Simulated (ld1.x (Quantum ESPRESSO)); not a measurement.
# Building the RRKJ potential for Co (Z = 27) (LDA (PZ), scalar-relativistic).

```json
{
  "Element": "Co (Z = 27)",
  "Generator": "ld1.x (Quantum ESPRESSO) 7.5",
  "Type": "norm-conserving RRKJ (Kleinman–Bylander form)",
  "Functional": "LDA (PZ)",
  "Relativity": "scalar-relativistic",
  "Frozen core": "[Ar]",
  "Valence charge": "9",
  "Reference configuration": "3d7 4s2 4p0",
  "Partial waves": "4s (bound): rc 1.60 bohr; 4p (bound, empty): rc 2.50 bohr; 4f channel at -0.05 Ry: rc 1.95 bohr; 3d (bound): rc 1.15 bohr",
  "Local potential": "the d channel",
  "Core correction": "a·sin(br)/r model core, default radius (core density twice the valence density)",
  "rho0": "0.001"
}
```

All-electron outer shells of the reference configuration (LDA (PZ), scalar-relativistic, ld1.x):

```csv
shell,level (eV),outermost node (bohr),outermost maximum (bohr)
3s,-101.87,0.31,0.67
3p,-65.51,0.28,0.68
3d,-8.46,–,0.66
4s,-5.68,0.96,2.29
4p,-1.39,1.05,3.21
```

Does this generation succeed?

No. ld1.x (Quantum ESPRESSO) 7.5 stopped with "compute_chi: n is too large": the Bessel-function wave could not be built (negative determinant in compute_phi), and the routine for χ then failed on it.

Time and hardware: the run behind this lasted 0.11 s of wall time on one thread (processor not recorded).
